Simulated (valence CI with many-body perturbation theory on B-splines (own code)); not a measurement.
# Ac⁵⁵⁺ in brief

Method: configuration interaction combined with many-body perturbation theory (CI+MBPT): six valence electrons over a frozen Dirac-Fock core [Ar] 3d10, radial functions for each j: 9 s, 9 p, 8 d, 6 f, 3 g, 1 h, with the one-electron correlation potential Σ1 (screened to all orders), the two-electron term Σ2, the three-electron term Σ3, Breit, model QED; selected single and double excitations, second order for the rest, scaled by the run's own slope (own B-spline code, finite nucleus).

The last digits are not significant, and no measured levels were compared; by estimate large intervals hold to a few tenths of a per cent, small ones and those within an open d or f shell to about a per cent. Among the levels kept, up to 630 cm⁻¹ of a level comes from second order outside the variational space, and about a tenth of that is noise between levels of different J, which matters for small intervals.

Levels are named by their leading jj configuration (3d3/2^4 stands for four electrons in 3d with j = 3/2), which in mixed levels can hold well under half, so a name can repeat and another be missing.

Rates and lifetimes use the calculated energies. Strong lines usually hold to 10 to 20 %, long lifetimes can be off by a factor of two.

(1) What is the ground level?

(2) What is the ionisation energy?

(3) What are the static dipole polarisabilities of the lowest levels?

(4) How well does LS coupling describe the low levels?

(5) Name the longest-lived excited levels whose lifetime is computed, and their main decay.

(6) Where does the other parity begin?

(7) Among levels below 39.260 Ry, which E1 lines absorb most strongly from the ground level?

## Answers

(1) (4s^2 4p1/2^2 4p3/2^2) J=2, composition 68 % 4s2.4p4 3P + 32 % 4s2.4p4 1D, g = 1.333.

(2) 3411.6 eV; NIST lists 3409 ± 5 eV (theoretical).

(3) (4s^2 4p1/2^2 4p3/2^2) J=2 0.0147; (4s^2 4p1/2^2 4p3/2^2) J=0 0.0147 bohr³, of which the core gives 0.000823.

(4) Among the lowest 20 levels the leading LS term, summed over configurations, holds 52 % on average. For single configurations the figures are 52 % in LS and 97 % in jj coupling. Terms mix most in the J = 3 level at 15.701 Ry, where the leading one holds 28 %.

(5) (4s^2 4p1/2^2 4p3/2 4d3/2) J=0 at 15.596 Ry lives 443 ms, mostly by M2 to (4s^2 4p1/2^2 4p3/2^2) J=2; (4s^2 4p1/2^2 4p3/2^2) J=0 at 0.855 Ry lives 118 ms, mostly by E2 to (4s^2 4p1/2^2 4p3/2^2) J=2; (4s^2 4p1/2^2 4p3/2 4d5/2) J=4 at 19.349 Ry lives 1.29 μs, mostly by M1 to (4s^2 4p1/2^2 4p3/2 4d3/2) J=3.

(6) At (4s^2 4p1/2^2 4p3/2 4d3/2) J=2, 15.308 Ry.

(7) to (4s^2 4p1/2 4p3/2^2 4d3/2) J=3 at 2.564 nm, f = 0.719; to (4s^2 4p1/2 4p3/2^2 4d3/2) J=2 at 2.554 nm, f = 0.590; to (4s^2 4p1/2^2 4p3/2 4d5/2) J=3 at 4.400 nm, f = 0.457.

Run time: the run behind this needed 15 min of wall time on one thread of Intel Xeon at 2.3 GHz. The host was shared with other jobs, which can slow a run.
